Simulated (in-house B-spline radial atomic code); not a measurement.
## Ionising Bh VIII (Bh7+) with different functionals

Computed with a radial B-spline atomic code at the basis-set limit: four-component Dirac-Coulomb Hamiltonian, Fermi nucleus of rms radius 5.97332 fm, spin-restricted, spherical fractional occupations for the functionals, and exact exchange of hybrids averaged over the configuration. The ionisation energy is the difference of two self-consistent energies, [Rn] 5f14 → [Rn] 5f13, without Breit or QED terms; ε is the level of the shell that loses the electron (mean over j). The electron is taken from both j subshells in proportion to 2j + 1, so the result is a j average, not the step between ground levels.

```tsv
method	rung	ΔSCF (eV)	-ε(5f) (eV)
B97-1	global hybrid	?	?
PBE0	global hybrid	133.16	125.36
B3LYP	global hybrid	?	?
HSE06	range-separated hybrid	133.12	124.90
```

Question: What does B97-1 give?

Answer: ΔSCF 133.07 eV, and -ε(5f) = 124.69 eV.

Question: What does B3LYP give?

Answer: ΔSCF 133.06 eV, and -ε(5f) = 124.55 eV.

Question: Among the functionals, which spreads more, the ΔSCF values or the orbital energies?

Answer: The orbital energies: ΔSCF values span about 0.09 eV and the orbital energies 0.82 eV; here energy differences depend much less on the functional than eigenvalues do.

Question: How do they compare with the NIST value?

Answer: NIST lists 134 eV ± 2.1 (tabulated theory, ground level to ground level). Errors run from -0.94 to -0.84 eV; all lie within about twice that uncertainty, so the table can't rank the methods.

Timing: 4 timed runs behind this took 3.2 to 9.4 s of wall time each, on one thread (processor not recorded).
